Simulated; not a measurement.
Problem. Coulomb parameter of the 6d shell of the seaborgium ion Sg3+ in the model configuration [Rn] 5f14 6d2 7p1, as a second difference U = [E(n + 0.5) + E(n - 0.5) - 2 E(n)] / (0.5)^2 with all orbitals relaxed. "Bare": the charge of the atom changes with n. "Screened": the 7p shell takes up the change at fixed total charge, which measures U(6d,6d) + U(7p,7p) - 2 U(6d,7p). All-electron calculation, scalar-relativistic Kohn-Sham, PBEsol, spin-unpolarised, spherical densities, point nucleus. Program: a radial shooting solver on a logarithmic mesh with Libxc functionals. Estimate both.

Solution. U(bare) = 10.769 eV, U(screened by 7p) = 1.157 eV, against the Slater integral F0(6d,6d) = 12.754 eV with frozen orbitals.

Time and hardware: 5 timed runs behind this needed 0.18 to 0.19 s of wall time each (median 0.18 s), on one thread (processor not recorded).
